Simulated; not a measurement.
Relaxation of CH9BSi3 (14 atoms, charge 0, multiplicity 1), to a largest force component of 0.015 eV/Å in at most 40 steps.

These are results of RKS B3LYP-D4/def2-SVP, not measurements.

```xyz
14
Properties=species:S:1:pos:R:3
B -0.480 2.276 -0.431
Si -0.947 0.519 0.150
C 0.317 -0.133 1.333
Si 1.175 -1.488 0.289
Si -0.308 -0.995 -1.359
H -1.357 3.177 -0.404
H 0.579 2.574 -0.843
H -2.279 0.344 0.626
H -0.122 -0.535 2.300
H 1.107 0.642 1.617
H 2.485 -1.206 -0.046
H 0.861 -2.823 0.873
H 0.307 -0.366 -2.525
H -1.350 -2.016 -1.551
```

Where does it end, and by what steps?

It did not converge within its limit. After 39 steps the energy has fallen by 1.072 eV; H6 moved furthest, 1.47 Å. Joined: B1–Si5 (3.40 → 2.17 Å).

```csv
step,energy less start (eV),largest force component (eV/Å),accepted
0,0.0000,2.451,yes
2,-0.8195,0.222,yes
4,-0.8455,0.552,no
6,-0.8682,0.091,yes
8,-0.8811,0.123,yes
10,-0.8867,0.122,yes
12,-0.8922,0.133,yes
14,-0.8978,0.128,yes
16,-0.9049,0.310,yes
18,-0.9587,0.459,yes
20,-1.0179,0.380,yes
22,-1.0399,0.090,yes
24,-1.0441,0.077,yes
26,-1.0498,0.082,yes
28,-1.0532,0.086,yes
30,-1.0564,0.203,yes
32,-1.0605,0.156,yes
34,-1.0645,0.180,yes
36,-1.0668,0.230,no
38,-1.0701,0.217,yes
39,-1.0723,0.082,yes
```

```xyz
14
Properties=species:S:1:pos:R:3
B -0.667 1.710 -0.806
Si -0.942 0.803 0.846
C 0.460 -0.110 1.703
Si 0.968 -1.331 0.298
Si -0.182 -0.288 -1.514
H -1.635 2.128 -1.400
H 0.417 2.229 -0.955
H -2.231 0.118 1.191
H 0.164 -0.629 2.626
H 1.303 0.564 1.919
H 2.455 -1.375 0.161
H 0.467 -2.702 0.608
H 0.721 0.000 -2.664
H -1.310 -1.145 -1.983
```

Run time: 110 s on 2 threads of Intel(R) Xeon(R) Platinum 8488C (Sapphire Rapids), with other jobs on the host, peak memory 0.34 GiB.
